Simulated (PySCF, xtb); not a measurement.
Al(H)(Cl)2(NH3) (AlCl2H4N), SMILES N.[Cl][AlH][Cl] (of its parts, which are bonded in the computed structure), neutral, multiplicity 1.

xtb 6.7.1 with GFN2-xTB at its own geometry gives an orbital gap of 7.16 eV and a dipole moment of 5.93 D.

Coordinates come from a PBE0-D3(BJ)/def2-SVP optimisation.

### Question
What does r2SCAN/def2-TZVP (PySCF) give? (The exact figures need the calculation; the answer reports its results.)

### Answer
gap 6.79 eV (levels -7.26 and -0.47 eV), dipole 6.11 D.
